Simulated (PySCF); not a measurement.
**Static response to an electric field**

C2H9B2NO.
Geometry (PBE0-D3(BJ)/def2-SVP, Å), atoms numbered from 1 in this order:
```xyz
15
C2H9B2NO angstrom
B      3.0204    0.0901    0.3066
N      1.6153    0.0140    0.1661
B      0.8565    0.2217   -1.0138
C     -0.7102    0.1149   -0.9288
O     -1.1147   -0.2089    0.3737
C     -2.4938   -0.2874    0.5451
H      3.6913    0.3434   -0.6655
H      3.5234   -0.0975    1.3908
H      1.0480   -0.1980    0.9864
H      1.4101    0.4799   -2.0564
H     -1.1547    1.0788   -1.2665
H     -1.0720   -0.6355   -1.6673
H     -2.9941    0.6773    0.3258
H     -2.6946   -0.5536    1.5928
H     -2.9490   -1.0598   -0.1067
```

Level: B3LYP/def2-SVPD (PySCF), static field, nuclei fixed, core orbitals frozen in the response. The polarisability tensor in these axes (au):

```
x   87.13  1.60  2.30
y    1.60 53.86 -3.02
z    2.30 -3.02 68.24
```

Question: Give the principal values, the mean and the anisotropy Δα = √{½[(α1 − α2)² + (α2 − α3)² + (α1 − α3)²]}.

Answer: Principal values 53.13, 68.65 and 87.45 au; mean 69.74 au = 10.34 Å³ = 11.50 × 10⁻⁴⁰ C²·m²/J; Δα = 29.77 au (43 % of the mean).

Question: What is the dipole moment, and where does it point?

Answer: (-2.18, -0.08, -0.03) D, 2.18 D in size, pointing from the negative to the positive side. Measured along this direction, the outermost atoms are H7 at the negative end and H15 and H13 at the positive end.

Question: What depolarisation ratio follows for Rayleigh scattering of linearly polarised light, taking the static tensor?

Answer: ρ = 3Δα²/(45ᾱ² + 4Δα²) = 2658.9/(218896 + 3545.2) = 0.012.

Question: Give the principal axes and the span of the nuclei along them.

Answer: Largest value along (0.99, 0.04, 0.11), where the nuclei span 6.63 Å; middle along (-0.10, -0.21, 0.97), 4.19 Å; least along (-0.06, 0.98, 0.20), 1.80 Å. The response follows the extents in order.

Question: Molar refractivity from α?

Answer: Lorentz–Lorenz: R = (4π/3)N_A α = 2.5225 cm³/(mol·Å³) × 10.34 Å³ = 26.1 cm³/mol, in the limit of long wavelengths.

One conformer (not necessarily the lowest) at the PBE0-D3(BJ)/def2-SVP geometry, without solvent, vibrations or thermal averaging.

These values come from a run that also computed excited states and ΔSCF ions. Hardware: one thread, Arm Neoverse V1 (aarch64), no GPU (shared host). Cost: 3.2 min wall, 0.89 GiB resident at most.
